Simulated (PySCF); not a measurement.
# ³³S chemical shifts

Theoretical values (PySCF 2.14.0 with density-fitted response routines): structure optimised with GFN2-xTB, shielding tensors at PBE0/pcSseg-1 (GIAO). Single conformer, relativity neglected, fast rotation and ring inversion assumed for equivalent nuclei, no solvent.

Shieldings were converted by a linear fit to measured shifts: ³³S (scatter 33.3 ppm rms vs sulfate, solution or neat liquid). Occasional misses reach two or three times the rms, and more in compound classes unlike the fitted ones.

Q: Give the ³³S shifts of `FC(F)(F)c1csc(=S)s1`, `[SiH3]OC[SiH2]c1cccs1`, `[H]/N=C/c1ccc(CO)s1`.

A: 
```tsv
compound	environment	δ (ppm)
[F:1][C:2]([F:3])([F:4])[c:5]1[cH:6][s:7][c:8](=[S:9])[s:10]1	S9: sulfur bonded to C	233
[F:1][C:2]([F:3])([F:4])[c:5]1[cH:6][s:7][c:8](=[S:9])[s:10]1	S7: ring sulfur	19
[F:1][C:2]([F:3])([F:4])[c:5]1[cH:6][s:7][c:8](=[S:9])[s:10]1	S10: ring sulfur	17
[SiH3]OC[SiH2]c1cccs1	aromatic ring sulfur	-63
[H]/N=C/c1ccc(CO)s1	aromatic ring sulfur	-100
```

Q: Match the shifts 585, 136, -13, -65, -141, -393 ppm to `C[C@@H](C#CC(N)=S)C=O`, `C#CC(=C)C(F)=C=S`, `CNc1ccsc1C=O`, `C[S@@](=O)c1ccccn1`, `CO[SiH2][SiH2]c1cccs1`, `S[Si](Cl)(Cl)Cl`.

A: 585: C#CC(=C)C(F)=C=S (thione sulfur); 136: C[C@@H](C#CC(N)=S)C=O (thione sulfur); -13: C[S@@](=O)c1ccccn1 (sulfoxide sulfur); -65: CO[SiH2][SiH2]c1cccs1 (aromatic ring sulfur); -141: CNc1ccsc1C=O (aromatic ring sulfur); -393: S[Si](Cl)(Cl)Cl (sulfur bonded to Si, H).

Timing: 9 timed runs behind this (PBE0/pcSseg-1 NMR shielding; inputs of 6 to 19 atoms) took 11 to 86 s of wall time each (median 50 s), on one thread of various Arm Neoverse and Intel Xeon processors (where recorded). Some hosts were shared with other jobs.
